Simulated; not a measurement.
Initial-state core-level shifts of neutral livermorium when its valence configuration changes from [Rn] 5f14 6d10 7s2 7p4. Calculated with a radial shooting solver on a logarithmic mesh with Libxc functionals: scalar-relativistic Kohn-Sham, SCAN, spin-polarised, spherical densities, finite nucleus; open shells are filled with parallel spins first (spin-orbit coupling, left out, can overturn this in heavy ions); meta-GGA in the generalised Kohn-Sham scheme; Fermi nuclear charge, rms radius 6.12 fm (estimated from 0.836 A^(1/3) + 0.57 fm). Shifts are changes of the shell-averaged eigenvalues in eV (positive: less bound); the change of the density at the nucleus, which sets a Mossbauer isomer shift, is in e/bohr^3, on a base of 5.914e+07.

valence	1s	4p	5p	6s	density at nucleus
5f14 6d10 7s1 7p5	-2.383	-2.352	-2.354	-2.418	-3927
5f13 6d10 7s2 7p5	-15.056	-16.078	-14.071	-9.900	+2133
5f14 6d10 7p6	-4.749	-4.691	-4.688	-4.787	-7927
5f14 6d9 7s2 7p5	-5.037	-5.059	-4.914	-4.557	+774
5f14 6d9 7s1 7p6	-7.329	-7.320	-7.170	-6.794	-3397
5f13.5 6d10 7s2 7p4.5	-7.474	-7.986	-7.000	-4.924	+1025
5f14 6d8 7s2 7p6	-9.975	-10.009	-9.718	-9.157	+1521
5f14 6d9.5 7s2 7p4.5	-2.508	-2.522	-2.449	-2.238	+348
5f13.5 6d10 7s1 7p5.5	-9.810	-10.294	-9.314	-7.293	-3049

Time and hardware: 10 timed runs behind this took 0.55 to 0.97 s of wall time each (median 0.82 s), on one thread (processor not recorded).
